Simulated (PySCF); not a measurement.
This doublet lies 0.39 eV above the relaxed quartet at the level B3LYP-D3(BJ)/def2-TZVP // PBE-D3(BJ)/def2-SVP (PySCF); other levels give the other order.

**[Co(formamidinato)2] (charge 0, multiplicity 2)**

Level of theory: TPSSh-D3(BJ)/def2-TZVP // PBE-D3(BJ)/def2-SVP run with PySCF.

```yaml
highest_occupied_spin_orbital: -4.36 eV
dipole_moment: 0.00 D
charge on the central atom (Mulliken): 0.33 e
charge on the central atom (meta-Löwdin): 0.78 e
spin population on the central atom (Mulliken): 0.99
total_energy: -1681.8172 Ha
cost: roughly 70 core-minutes
```

```xyz
13

Co     0.0001    -0.0001     0.0000
C      1.6341     1.6851    -0.0862
N      1.0783     1.0869    -1.1372
N      1.1071     1.1694     1.0217
H      2.4106     2.4839    -0.1271
H      1.3404     1.3316    -2.0915
H      1.3943     1.4860     1.9473
C     -1.6342    -1.6850     0.0862
N     -1.1071    -1.1694    -1.0218
N     -1.0783    -1.0869     1.1371
H     -2.4109    -2.4836     0.1270
H     -1.3942    -1.4860    -1.9473
H     -1.3403    -1.3317     2.0915
```
Charge 0, spin multiplicity 2.
